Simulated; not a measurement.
Ionisation ladder of cerium, from Ce to Ce21+. Each ion is in the ground configuration listed by NIST, and IE = E(next ion) - E(this ion). All-electron calculation, scalar-relativistic Kohn-Sham, PBEsol, spin-polarised, spherical densities, finite nucleus; open shells are filled with parallel spins first (spin-orbit coupling, left out, can overturn this in heavy ions); Fermi nuclear charge, rms radius 4.8771 fm. Program: a radial shooting solver on a logarithmic mesh with Libxc functionals.

| species | configuration | E (hartree) | IE, Delta-SCF (eV) | IE, NIST (eV) | kind | error (eV) |
|---|---|---|---|---|---|---|
| Ce | [Xe] 4f1 5d1 6s2 | -8856.6929 | 5.707 | 5.539 | exp. | +0.168 |
| Ce+ | [Xe] 4f1 5d2 | -8856.4832 | 9.743 | 10.96 | semi-emp. | -1.213 |
| Ce2+ | [Xe] 4f2 | -8856.1251 | 21.013 | 20.197 | semi-emp. | +0.816 |
| Ce3+ | [Xe] 4f1 | -8855.3529 | 37.996 | 36.91 | semi-emp. | +1.090 |
| Ce4+ | [Xe] | -8853.9566 | 66.414 | 65.6 | semi-emp. | +0.864 |
| Ce5+ | [Kr] 4d10 5s2 5p5 | -8851.5159 | 79.300 | 78 | semi-emp. | +1.700 |
| Ce6+ | [Kr] 4d10 5s2 5p4 | -8848.6017 | 92.344 | 91 | theory | +1.344 |
| Ce7+ | [Kr] 4d10 5s2 5p3 | -8845.2081 | 109.80 | 106 | theory | +3.8 |
| Ce8+ | [Kr] 4d10 5s2 5p2 | -8841.1729 | 124.09 | 125 | theory | -0.9 |
| Ce9+ | [Kr] 4d10 5s2 5p1 | -8836.6125 | 138.41 | 140 | theory | -1.6 |
| Ce10+ | [Kr] 4d10 5s2 | -8831.5260 | 175.91 | 172 | theory | +3.9 |
| Ce11+ | [Kr] 4d10 5s1 | -8825.0615 | 193.68 | 192.2 | semi-emp. | +1.4 |
| Ce12+ | [Kr] 4d10 | -8817.9438 | 313.35 | 312 | theory | +1.3 |
| Ce13+ | [Kr] 4d9 | -8806.4285 | 343.12 | 340 | theory | +3.1 |
| Ce14+ | [Kr] 4d8 | -8793.8190 | 373.49 | 371 | theory | +2.5 |
| Ce15+ | [Kr] 4d7 | -8780.0934 | 404.41 | 403 | theory | +1.4 |
| Ce16+ | [Kr] 4d6 | -8765.2317 | 435.81 | 435 | theory | +0.8 |
| Ce17+ | [Kr] 4d5 | -8749.2159 | 476.50 | 472 | theory | +4.5 |
| Ce18+ | [Kr] 4d4 | -8731.7048 | 509.91 | 509 | theory | +0.9 |
| Ce19+ | [Kr] 4d3 | -8712.9660 | 543.85 | 543 | theory | +0.9 |
| Ce20+ | [Kr] 4d2 | -8692.9798 | 578.29 | 579 | theory | -0.7 |
| Ce21+ | [Kr] 4d1 | -8671.7281 | 613.15 | 613 | theory | +0.2 |

Reference values: NIST Atomic Spectra Database (exp. = measured, semi-emp. = semi-empirical, theory = theoretical value adopted there). Errors are taken from the NIST values before rounding. The ionisation energy per charge of the ion left behind rises most, in proportion, at Ce12+ ([Kr] 4d10), from 16.140 to 24.104 eV. Against the entries that are not theoretical the mean signed error is +0.5 % and the largest -11.1 %. Open shells are spherical and high-spin; term and fine-structure splittings are not resolved. Spin-orbit splitting is averaged out at the scalar-relativistic level.

Cost: 23 timed runs behind this took 0.15 to 2.9 s of wall time each (median 0.18 s), on one thread (processor not recorded).
